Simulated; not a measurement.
Isoelectronic series with 25 electrons, all held in the configuration [Ar] 3d7, which need not be the ground one along the series. Calculated with a radial shooting solver on a logarithmic mesh with Libxc functionals: scalar-relativistic Kohn-Sham, r2SCAN, spin-polarised, spherical densities, finite nucleus; open shells are filled with parallel spins first (spin-orbit coupling, left out, can overturn this in heavy ions); meta-GGA in the generalised Kohn-Sham scheme; Fermi nuclear charge, rms radius of each element as measured or else 0.836 A^(1/3) + 0.57 fm. Total energies (hartree) and mean radii <r> (bohr) (* marks an orbital that is empty in some or all of the ions):

ion    E (hartree)  4p up*  4s down*  4s up*  3d down    3d up
Th65+  -22297.5337  0.2956    0.2865  0.2860   0.1351   0.1348
Am70+  -25330.7457  0.2751    0.2648  0.2643   0.1263   0.1261
Fm75+  -28640.3891  0.2570    0.2452  0.2448   0.1186   0.1184
Db80+  -32254.6445  0.2409    0.2275  0.2271   0.1117   0.1115
Ds85+  -36211.1215  0.2264    0.2112  0.2109   0.1055   0.1053
Mc90+  -40559.3436  0.2132    0.1961  0.1958  0.09986  0.09973

Time and hardware: 6 timed runs behind this took 0.1 to 0.11 s of wall time each (median 0.1 s), on one thread (processor not recorded).
